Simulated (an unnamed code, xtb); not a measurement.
## Ranking isomers of C5H5F2NS

4 gas-phase structures of C5H5F2NS, from a drawn sample of its isomers (lower ones may exist). Each was relaxed with GFN2-xTB; where two conformers were screened, the lower at r2SCAN-D4/def2-SVP//GFN2-xTB is listed:

A. `N#C[C@@H]1SCCC1(F)F`, a singlet
B. `FC(F)Sc1cc[nH]c1`, a singlet
C. `FC(F)Cc1ccns1`, a singlet
D. `FC(F)Cc1cncs1`, a singlet

Problem. Estimate their order in r2SCAN-D4/def2-SVP//GFN2-xTB energy at these geometries, lowest first.

Solution. Calculated order at r2SCAN-D4/def2-SVP//GFN2-xTB: D (0.000), C (0.220), B (0.392), A (0.397) eV. Less than 1 kcal/mol parts B and A, so the order within that pair means little.

Energies above the lowest of each column, in eV; the last columns are at r2SCAN-D4/def2-SVP geometries:

| structure | GFN2-xTB | HF/STO-3G | r2SCAN-D4/def2-SVP//GFN2-xTB | r2SCAN-D4/def2-SVP | CCSD(T)/def2-SVP + ΔMP2/def2-TZVPP |
| --- | --- | --- | --- | --- | --- |
| D | 0.000 | 0.890 | 0.000 | 0.000 | 0.000 |
| C | 0.092 | 1.121 | 0.220 | 0.216 | 0.082 |
| B | 0.342 | 1.314 | 0.392 | 0.309 | 0.429 |
| A | 0.783 | 0.000 | 0.397 | 0.409 | 0.132 |

CCSD(T)/def2-SVP + ΔMP2/def2-TZVPP puts D lowest; HF/STO-3G picks A. CCSD(T)/def2-SVP + ΔMP2/def2-TZVPP orders those it was run on as D (0.000), C (0.082), A (0.132), B (0.429) eV. Flexible structures stand in one conformer each, not always the lowest. The ΔMP2 step shifts differences by up to 0.279 eV, which makes them less sure. ΔMP2 is the change of the MP2 energy from the smaller to the larger basis.

Over these structures GFN2-xTB departs from r2SCAN-D4/def2-SVP//GFN2-xTB by 0.167 eV on average once a common shift is removed. The r2SCAN-D4/def2-SVP//GFN2-xTB energy: about 2.1 s on a shared host (unnamed code, xtb 6.7.1).

Hardware used for the timed runs behind this: 4 threads of Arm Neoverse V2. The machines were shared, and the unnamed code was a development build.
